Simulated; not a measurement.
Molecule: CaCl, net charge 1, singlet state. SMILES: [Cl][Ca+]
Geometry from a B3LYP-D3(BJ)/def2-TZVP optimisation:
```
Ca
Cl 1 2.3310
```
Charge +1, spin multiplicity 1.

Property: vertical triplet-singlet gap (E(triplet) - E(singlet); each state is the SCF solution reached for its spin), in eV. Correlated levels leave the core frozen; radicals and triplets are spin-unrestricted; no spin-orbit term is included. Frozen are the shells of the preceding noble gas and the d and f shells that filled before the atom's block. The outer core of K, Ca and their heavier congeners is not correlated, a term that matters for these elements. No relativistic terms. CBS marks a two-point X^-3 extrapolation of the correlation energy; Hartree-Fock from the larger set. [CCSD(T)-MP2]/basis is that difference in the basis named.

| level | program | vertical triplet-singlet gap (eV) |
|---|---|---|
| PBE/def2-TZVPD | unnamed code | 4.94 |
| B3LYP/def2-TZVPD | unnamed code | 4.77 |
| PBE0/def2-TZVPD | unnamed code | 4.86 |
| CAM-B3LYP/def2-TZVPD | unnamed code | 4.74 |
| B2PLYP/def2-TZVPD | unnamed code | 4.85 |
| MP2/CBS(def2-TZVPPD,def2-QZVPPD) | unnamed code | 5.29 |
| CCSD(T)/def2-SVPD | unnamed code | 4.89 |
| CCSD(T)/def2-QZVPPD | unnamed code | 5.07 |
| RI-MP2/CBS(def2-TZVPPD,def2-QZVPPD)+[CCSD(T)-MP2]/def2-SVPD | unnamed code | 5.15 |
